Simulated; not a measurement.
All-electron atom: Ac2+ in [Rn] 7s1 (the NIST ground configuration). All-electron calculation, Dirac Kohn-Sham, AM05, spin-unpolarised, spherical densities, finite nucleus; Fermi nuclear charge, rms radius 5.6697 fm. Program: a radial shooting solver on a logarithmic mesh with Libxc functionals.

Radial electron density D(r) = 4 pi r^2 rho(r):

r (bohr),D(r) (e/bohr)
0.001064,20.87
0.001239,25.53
0.001453,31.38
0.001706,38.30
0.002002,46.37
0.00233,55.13
0.002735,65.46
0.003209,76.75
0.003736,88.08
0.004384,100.2
0.005145,111.8
0.005989,121.5
0.007029,129.5
0.008248,134.4
0.009679,135.6
0.01127,133.4
0.01322,128.5
0.01552,122.9
0.01807,119.5
0.0212,120.8
0.02488,128.6
0.02896,141.5
0.03399,157.0
0.03988,168.4
0.0468,170.1
0.05449,161.4
0.06394,147.0
0.07504,137.6
0.08735,140.7
0.1025,154.2
0.1203,164.2
0.14,157.1
0.1643,132.0
0.1929,106.3
0.2263,99.11
0.2635,108.6
0.3092,116.2
0.3628,104.6
0.4224,79.13
0.4957,53.67
0.5817,40.25
0.6772,35.67
0.7947,31.27
0.9326,24.17
1.094,16.82
1.274,12.00
1.495,9.086
1.755,6.949
2.043,4.918
2.397,2.971
2.813,1.611
3.275,0.8898
3.843,0.4964
4.51,0.2651
5.292,0.1173
6.161,0.04136
7.23,0.009738
8.484,0.001511
9.877,0.0001653

D(r) has 4 maxima, at r = 0.00937, 0.0443, 0.123, 0.307 bohr, and minima at 0.0190, 0.0781, 0.219 bohr, inside which lie 2.06, 10.95, 30.07 electrons.

Run time: the run behind this took 0.17 s on one thread (processor not recorded).
